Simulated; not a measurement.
Reactions of `[F][GaH][ZnH]`.

Gas-phase electronic energies from the program, PBE0-D4/def2-TZVP geometries. CCSD(T)/CBS is the MP2 limit (def2-TZVPP, def2-QZVPP) plus CCSD(T) − MP2 in def2-TZVPP, frozen cores. DFT in def2-TZVPP. def2 core potentials past Kr. For Br, Ga, I outer-core shells are correlated without core-valence functions, which leaves a few kJ/mol of doubt a bond. Scalar relativity is left out up to krypton. One conformer a species, not always the lowest.

```tsv
reaction	r2SCAN-D4 (kJ/mol)	B2PLYP (kJ/mol)	ωB97M-V (kJ/mol)	MP2/CBS(def2) (kJ/mol)	CCSD(T)/CBS(def2) (kJ/mol)
`[F][GaH][ZnH]` + `CC(F)BF` → `F[BH][GaH][F]` + `C[CH](F)[ZnH]`	111	113	116	110	112
`[F][GaH][ZnH]` + `ClC1=C[SiH2]1` → `[ZnH][C]1=C[SiH2]1` + `[F][GaH][Cl]`	-139	-140	-138	-151	-142
`[F][GaH][ZnH]` + `NCF` → `[NH2][ZnH]` + `F[CH2][GaH][F]`	26	26	30	10	21
`[F][GaH][ZnH]` + `BN(C)CF` → `B[N](C)[ZnH]` + `F[CH2][GaH][F]`	22	24	30	13	22
`[F][GaH][ZnH]` + HI → `[F][GaH][I]` + `[ZnH2]`	-87	-82	-81	-92	-81
`[F][GaH][ZnH]` + `FBr` → `[F][GaH][Br]` + `[F][ZnH]`	-416	-412	-403	-443	-419
`[F][GaH][ZnH]` + `C=[C](F)[GaH2]` → `C=[C]([GaH2])[GaH][F]` + `[F][ZnH]`	-110	-115	-106	-147	-129
`[F][GaH][ZnH]` + `OCF` → `FC[O][ZnH]` + `[F][GaH2]`	-22	-19	-16	-23	-18
`[F][GaH][ZnH]` + `CO[CH2][GaH2]` → `CO[CH2][GaH][ZnH]` + `[F][GaH2]`	0	5	4	1	2
`[F][GaH][ZnH]` + `BN(C)C=C` → `C=[CH][GaH][F]` + `B[N](C)[ZnH]`	3	-1	5	-12	-5
```

Largest T1 diagnostic: 0.018, for `[F][ZnH]`.

Wall times of runs on species here (2 to 13 atoms): PBE0-D4/def2-TZVPP single point (27 runs), 0.35 to 6.5 s each on 2 to 4 threads, plus one NVIDIA H100 GPU for one of the runs; PBE0-D4/def2-TZVP vibrational analysis (20 runs), 3.6 s to 2.3 min each on 2 to 4 threads, plus one NVIDIA H100 GPU for one of the runs. They ran on various AMD EPYC, Arm Neoverse and Intel Xeon processors (where recorded). Some hosts and some GPUs were shared, and the program was a development build.
